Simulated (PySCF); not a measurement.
# At⁷⁵⁺: ionisation energy

At⁷⁵⁺ [Ne] (1S) → At⁷⁶⁺ [He] 2s2 2p5 (2P), as a difference of total energies. Calculation: PySCF 2.14, in an even-tempered Gaussian basis (18 s from 59 bohr⁻², ratio 2.2; 13 p from 76 bohr⁻², ratio 2.2; 5 d from 290 bohr⁻², ratio 2.4; 5 f from 440 bohr⁻², ratio 2.4; 4 g from 660 bohr⁻², ratio 2.4); the spin-free X2C one-electron Hamiltonian (Gaussian nucleus). Correlated levels: nothing frozen; virtual orbitals above 40 to 60 times the deepest correlated orbital energy dropped. The calculations carry no spin-orbit coupling.

| method | ionisation energy (eV) |
| --- | --- |
| UHF | 22028.9 |
| LDA | 22020.3 |
| PBE | 22022.8 |
| PBE0 | 22024.8 |
| r2SCAN | 22030.3 |
| BLYP | 22024.4 |
| TPSS | 22023.2 |

Estimate what MP2 (all electrons) gives.

22030.9 eV, closest to r2SCAN among the rows shown.

Estimate what SCS-MP2 (all electrons) gives.

22030.7 eV, closest to r2SCAN among the rows shown.

A first-order spin-orbit estimate (lowest level to lowest level, LS coupling) adds -799.7 eV.

For this ion Breit and QED terms and the two-electron picture change, all absent here, outweigh the differences among the correlated methods.

For comparison: 21210 ± 100 eV (theoretical estimate listed by NIST; NIST Atomic Spectra Database, ionization energies).
